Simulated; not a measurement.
GeHEt3 (C6H16Ge), relaxed as a singlet with RKS PBE-D4/def2-SVP, starting from the GFN2-xTB geometry. Force threshold 0.02 eV/Å.

Another isomer (singlet) lies 0.50 eV lower at PBE0-D4/def2-TZVP; other spin states weren't run for this one.

Start:

```xyz
23

C     0.771   -1.571   -0.832
C     2.288   -1.697   -0.793
C    -1.875    0.325   -0.349
C    -2.334    0.274   -1.799
C     0.648    0.461    1.760
C     0.293    1.844    2.287
Ge    0.107    0.183   -0.143
H     0.746    1.286   -0.977
H     0.423   -1.700   -1.857
H     0.321   -2.371   -0.242
H     2.609   -2.651   -1.210
H     2.750   -0.898   -1.370
H     2.653   -1.631    0.229
H    -2.211    1.258    0.104
H    -2.343   -0.485    0.213
H    -3.415    0.386   -1.869
H    -1.869    1.073   -2.373
H    -2.060   -0.674   -2.257
H     1.724    0.306    1.847
H     0.168   -0.302    2.375
H     0.631    1.966    3.316
H     0.762    2.614    1.678
H    -0.784    2.001    2.261
```

(1) Estimate the energy that the relaxation releases and the steps that it takes.

(2) Does the start keep its bonding?

(3) Predict the relaxed structure.

## Answers

(1) 3.8 kcal/mol, in 6 steps; 16 s on 4 threads of Arm Neoverse V1 on a shared host. No frequencies were taken in this run, so the end may be a saddle point.

(2) By distances, no bond broke or formed. The bond that changes most is Ge7–H8, from 1.52 to 1.57 Å (atoms count from 1).

(3) 
Cartesian coordinates in Å:
```
C 0.7619 -1.5472 -0.8223
C 2.2851 -1.7057 -0.7907
C -1.8478 0.3353 -0.3505
C -2.3383 0.2582 -1.7996
C 0.6451 0.4595 1.7357
C 0.2804 1.8346 2.3036
Ge 0.1207 0.2071 -0.1590
H 0.7821 1.3386 -1.0157
H 0.3754 -1.6776 -1.8558
H 0.2693 -2.3326 -0.2088
H 2.6094 -2.6953 -1.1767
H 2.7894 -0.9326 -1.4075
H 2.6888 -1.6116 0.2391
H -2.1710 1.2872 0.1227
H -2.2928 -0.4788 0.2620
H -3.4438 0.3389 -1.8705
H -1.9101 1.0733 -2.4197
H -2.0519 -0.6997 -2.2822
H 1.7396 0.2830 1.8082
H 0.1635 -0.3522 2.3231
H 0.5945 1.9447 3.3633
H 0.7643 2.6540 1.7320
H -0.8138 2.0188 2.2694
```
Bond lengths: 3 × C–Ge 1.98 Å; 3 × C–C 1.53 Å; 15 × C–H 1.11 Å; 1 × Ge–H 1.57 Å.
